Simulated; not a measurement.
Basis sets compared for RuCp2 (C10H10Ru). Charge 0, multiplicity 1. Geometry PBE-D4/def2-SVP. The program on 4 threads of Intel Xeon Platinum 8488C on a shared host; times are rough, and most runs start from earlier orbitals.

| atom | x (Å) | y (Å) | z (Å) |
| --- | --- | --- | --- |
| Ru1 | 0.0001 | 0.0000 | -0.0001 |
| C2 | 0.5530 | -2.0368 | -0.5486 |
| C3 | -0.7693 | -2.0400 | 0.0256 |
| C4 | -0.6688 | -1.5515 | 1.3781 |
| C5 | 0.7155 | -1.2464 | 1.6398 |
| C6 | 1.4706 | -1.5463 | 0.4490 |
| H7 | 0.8165 | -2.3628 | -1.5623 |
| H8 | -1.6885 | -2.3689 | -0.4746 |
| H9 | -1.4982 | -1.4435 | 2.0878 |
| H10 | 1.1245 | -0.8653 | 2.5836 |
| H11 | 2.5550 | -1.4334 | 0.3277 |
| C12 | 0.7966 | 2.0286 | -0.0710 |
| C13 | -0.5005 | 2.0476 | 0.5575 |
| C14 | -1.4656 | 1.5644 | -0.3981 |
| C15 | -0.7649 | 1.2468 | -1.6171 |
| C16 | 0.6332 | 1.5337 | -1.4150 |
| H17 | 1.7404 | 2.3473 | 0.3884 |
| H18 | -0.7172 | 2.3832 | 1.5791 |
| H19 | -2.5454 | 1.4679 | -0.2312 |
| H20 | -1.2179 | 0.8661 | -2.5408 |
| H21 | 1.4308 | 1.4096 | -2.1578 |

In the def2 sets Ru takes a core potential; there is no spin–orbit coupling.

Binding counts from free atoms (Ru quintet, C triplet, H doublet) in the same basis, without a counterpoise term.

```csv
level,functions,energy (Eh),HOMO (eV),LUMO (eV),binding per atom (eV),wall time
PBE-D4/def2-SVP,221,-481.3124,-4.60,-0.63,5.21,3.2 s
PBE0-D4/def2-SVP,221,-481.3078,-5.94,0.50,5.09,5.5 s
```

(1) Estimate the rows for PBE-D4/def2-TZVP (with forces), PBE0-D4/def2-TZVP.

## Answers

(1) 
```tsv
level	functions	energy (Eh)	HOMO (eV)	LUMO (eV)	binding per atom (eV)	wall time
PBE-D4/def2-TZVP (with forces)	410	-481.7475	-4.64	-0.72	5.15	9.5 s
PBE0-D4/def2-TZVP	410	-481.7390	-5.97	0.42	5.03	13 s
```
